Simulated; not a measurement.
The numbers below are computed, except where a source is named.
All-electron atom: the tin ion Sn3+ in [Kr] 4d10 5s1.

Level of theory: scalar-relativistic Kohn-Sham, HCTH/407, spin-polarised, spherical densities, finite nucleus; open shells are filled with parallel spins first (spin-orbit coupling, left out, can overturn this in heavy ions); Fermi nuclear charge, rms radius 4.6519 fm (a radial shooting solver on a logarithmic mesh with Libxc functionals).

Energy parts (eV):
part                       energy
total                 -168140.994
kinetic                175523.444
electron-nucleus      -405164.772
Hartree                 66075.834
exchange-correlation    -4575.501

Orbitals (lengths in bohr, moments of r in powers of bohr; <r^-3> diverges for s and p1/2; r(max) is where P^2 peaks):
orbital  occ.  eigenvalue (eV)  <r^-3>   r(max)
1s up       1        -29033.77       -  0.01879
1s down     1        -29033.71       -  0.01879
2s up       1        -4414.785       -   0.1061
2s down     1        -4414.758       -   0.1061
2p up       3        -3968.967    4697  0.08493
2p down     3        -3968.939    4697  0.08493
3s up       1        -877.3973       -   0.3075
3s down     1        -877.3532       -   0.3075
3p up       3        -731.4574   872.0   0.3008
3p down     3        -731.4114   872.0   0.3008
3d up       5        -506.5756   120.2   0.2506
3d down     5        -506.5332   120.2   0.2506
4s up       1        -164.5069       -   0.7451
4s down     1        -164.4284       -   0.7453
4p up       3        -120.3054   157.2   0.7874
4p down     3        -120.1983   157.4   0.7876
4d up       5         -56.0935   14.97   0.8826
4d down     5         -55.8013   15.10   0.8818
5s up       1         -36.4043       -    1.883

The highest occupied level is 5s up at -36.404 eV. The spin density at the nucleus is 54.65 e/bohr^3 (1s 0.23, 2s 0.09, 3s -0.04, 4s 0.06, 5s 54.31). The electron density at the nucleus is 1.962e+05 e/bohr^3 (large components only).

Empty levels of this run are not shown, since the potential may be unsettled where no density lies.

Run time: the calculation behind this needed 0.43 s on one thread (processor not recorded).
